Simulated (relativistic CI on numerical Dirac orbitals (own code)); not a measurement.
# Electric-dipole lines of Cn38+

Calculated at this level of theory: Dirac-Coulomb-Breit CI, orbitals from a KLI potential per configuration, model QED (radiative potential, 1s self-energy scaled to tabulated hydrogen-like ionisation energies up to Z = 110 and extrapolated), unscaled Slater integrals (own radial code, finite nucleus).

Configuration list (outside the closed core [Kr] 4d10 4f14): 5s2 5p6 5d6, 5s2 5p6 5d5 5f, 5s2 5p5 5d7, 5s2 5p6 5d5 5g, 5s2 5p6 5d5 6s, 5s2 5p5 5d6 5f, 5s 5p6 5d7, 5s2 5p6 5d4 5f 6s, 5s2 5p6 5d5 6p, 5s2 5p5 5d6 5g, 5s 5p6 5d6 5f, 5s2 5p6 5d4 6s 6p, 5s2 5p6 5d5 7s, 5s 5p6 5d6 6s, 5p6 5d7 6p, 5s2 5p6 5d4 6s2, 5s2 5p6 5d3 5f 6s2, 5s2 5p6 5d3 5g 6s2, 5s2 5p5 5d4 5f 6s2, 5p6 5d8, 5p5 5d9, 5p5 5d8 5f. Double excitations out of closed p, d and f shells are left out; levels of such configurations are missing from the list, as are those of other unlisted configurations, and high levels can miss mixing partners. These lack a partner that the ground configuration has and come out too high: 5s2 5p5 5d6 5g.

```tsv
λ vac (Å)	Lower	Upper	A (s⁻¹)	log gf	S velocity/length
44.013	5s2 5p6 5d6 5D_4 [5]	5s2 5p6 5d5 5f 3F°_4 [394]	8.30e+11	0.34	0.78
44.207	5s2 5p6 5d6 5D_4 [5]	5s2 5p6 5d5 5f 3H°_5 [391]	1.54e+12	0.70	0.82
44.352	5s2 5p6 5d6 5D_3 [4]	5s2 5p6 5d5 5f 5D°_2 [385]	6.25e+12	0.96	0.79
44.370	5s2 5p6 5d6 3F_4 [1]	5s2 5p6 5d5 5f 3F°_4 [194]	8.77e+12	1.37	0.78
44.372	5s2 5p6 5d6 3P_2 [2]	5s2 5p6 5d5 5f 3P°_1 [203]	3.32e+12	0.47	0.78
44.387	5s2 5p6 5d6 3H_6 [8]	5s2 5p6 5d5 5f 3I°_7 [398]	9.07e+12	1.60	0.84
44.397	5s2 5p6 5d6 5D_3 [4]	5s2 5p6 5d5 5f 3G°_4 [384]	1.39e+12	0.57	0.81
44.398	5s2 5p6 5d6 3G_5 [7]	5s2 5p6 5d5 5f 3H°_6 [397]	6.32e+12	1.39	0.82
44.416	5s2 5p6 5d6 3P_2 [2]	5s2 5p6 5d5 5f 3P°_1 [202]	4.70e+12	0.62	0.76
44.420	5s2 5p6 5d6 3P_2 [2]	5s2 5p6 5d5 5f 3D°_3 [201]	7.67e+12	1.20	0.79
44.421	5s2 5p6 5d6 3G_5 [7]	5s2 5p6 5d5 5f 3G°_5 [396]	1.16e+12	0.58	0.77
44.423	5s2 5p6 5d6 3H_6 [8]	5s2 5p6 5d5 5f 3H°_6 [397]	2.69e+12	1.01	0.79
44.435	5s2 5p6 5d6 5D_1 [6]	5s2 5p6 5d5 5f 3D°_2 [392]	3.30e+12	0.69	0.79
44.438	5s2 5p6 5d6 5D_4 [5]	5s2 5p6 5d5 5f 3G°_4 [384]	4.16e+12	1.04	0.79
44.452	5s2 5p6 5d6 3F_4 [1]	5s2 5p6 5d5 5f 3G°_3 [191]	7.10e+11	0.17	0.76
44.458	5s2 5p6 5d6 3F_4 [1]	5s2 5p6 5d5 5f 3G°_5 [190]	8.33e+12	1.43	0.80
44.461	5s2 5p6 5d6 3G_5 [7]	5s2 5p6 5d5 5f 3F°_4 [394]	1.01e+12	0.43	0.80
44.476	5s2 5p6 5d6 5D_3 [4]	5s2 5p6 5d5 5f 5D°_3 [383]	2.80e+12	0.76	0.79
44.498	5s2 5p6 5d6 3P_2 [2]	5s2 5p6 5d5 5f 3D°_2 [199]	7.54e+12	1.05	0.77
44.517	5s2 5p6 5d6 5D_4 [5]	5s2 5p6 5d5 5f 5D°_3 [383]	3.85e+12	0.90	0.79
44.526	5s2 5p6 5d6 5D_1 [6]	5s2 5p6 5d5 5f 3F°_2 [388]	2.43e+12	0.56	0.78
44.529	5s2 5p6 5d6 3F_4 [1]	5s2 5p6 5d5 5f 3D°_3 [188]	6.64e+12	1.14	0.76
44.557	5s2 5p6 5d6 3P_0 [3]	5s2 5p6 5d5 5f 3D°_1 [231]	7.63e+12	0.83	0.77
44.659	5s2 5p6 5d6 3G_5 [7]	5s2 5p6 5d5 5f 3H°_5 [391]	4.16e+12	1.14	0.78
44.684	5s2 5p6 5d6 3H_6 [8]	5s2 5p6 5d5 5f 3H°_5 [391]	8.13e+11	0.43	0.76
44.730	5s2 5p6 5d6 3F_2 [9]	5s2 5p6 5d5 5f 3P°_1 [399]	3.53e+12	0.50	0.77
44.811	5s2 5p6 5d6 5D_4 [5]	5s2 5p6 5d5 5f 3G°_5 [373]	3.51e+12	1.07	0.80
44.895	5s2 5p6 5d6 3G_5 [7]	5s2 5p6 5d5 5f 3G°_4 [384]	1.74e+12	0.67	0.76
44.899	5s2 5p6 5d6 5D_1 [6]	5s2 5p6 5d5 5f 3P°_0 [379]	7.19e+12	0.34	0.77
44.931	5s2 5p6 5d6 5D_4 [5]	5s2 5p6 5d5 5f 3F°_3 [368]	1.49e+12	0.50	0.77
45.063	5s2 5p6 5d6 5D_3 [4]	5s2 5p6 5d5 5f 3F°_4 [364]	2.22e+12	0.78	0.79
45.081	5s2 5p6 5d6 3H_6 [8]	5s2 5p6 5d5 5f 3H°_6 [381]	1.40e+12	0.74	0.75
45.087	5s2 5p6 5d6 5D_3 [4]	5s2 5p6 5d5 5f 3F°_3 [362]	2.61e+12	0.75	0.77
45.114	5s2 5p6 5d6 3G_5 [7]	5s2 5p6 5d5 5f 3H°_6 [378]	1.52e+12	0.78	0.81
45.139	5s2 5p6 5d6 3H_6 [8]	5s2 5p6 5d5 5f 3H°_6 [378]	2.47e+12	0.99	0.75
45.248	5s2 5p6 5d6 3F_2 [9]	5s2 5p6 5d5 5f 3F°_3 [386]	1.31e+12	0.45	0.77
45.302	5s2 5p6 5d6 3H_6 [8]	5s2 5p6 5d5 5f 3G°_5 [373]	1.34e+12	0.66	0.74
45.362	5s2 5p6 5d6 5D_4 [5]	5s2 5p6 5d5 5f 1H°_5 [355]	9.83e+11	0.52	0.80
45.407	5s2 5p6 5d6 3H_6 [8]	5s2 5p6 5d5 5f 3H°_6 [369]	1.11e+12	0.65	0.76
45.576	5s2 5p6 5d6 3G_5 [7]	5s2 5p6 5d5 5f 3F°_4 [364]	1.94e+12	0.74	0.75
48.647	5s2 5p6 5d6 3H_6 [8]	5s2 5p6 5d5 5f 3G°_5 [266]	1.08e+12	0.62	0.74
51.856	5s2 5p6 5d6 1I_6 [21]	5s2 5p6 5d5 5f 3G°_5 [396]	1.29e+12	0.76	0.75
54.480	5s2 5p6 5d6 3H_6 [8]	5s2 5p6 5d5 5f 3K°_7 [160]	5.10e+11	0.53	0.81
54.723	5s2 5p6 5d6 3F_4 [1]	5s2 5p6 5d5 5f 3G°_5 [55]	4.59e+11	0.36	0.78
55.633	5s2 5p6 5d6 3F_4 [1]	5s2 5p6 5d5 5f 3F°_4 [52]	3.88e+11	0.21	0.84
```

Terms are leading LS components. Brackets give the number of a level in order of energy, since labels repeat. The list gives strong lines, with weight on those to low levels, among the lowest 400 of 10701 levels, so that lines to higher ones, which can be the strongest, are missing. Levels whose partners in the same complex of configurations lie outside the list can be far off, and so can their lines. Rates are taken at the computed energies, electric ones in the length gauge. A velocity-to-length ratio far from 1 marks an uncertain rate.

At this charge energies of transitions that change n are usually good to better than 1 %, and those within a shell (Δn = 0) to a few per cent. Terms inside the open d or f shell come out 10 to 20 % too wide with unscaled integrals.

LS names give the leading component of a level, which can be under half, so a name can repeat, a term be missing and a line seem to break the LS rules.

Cost: the calculation behind this needed 12 s (wall time) on one thread of Intel Xeon 6975P-C (Granite Rapids). The host was shared with other jobs.
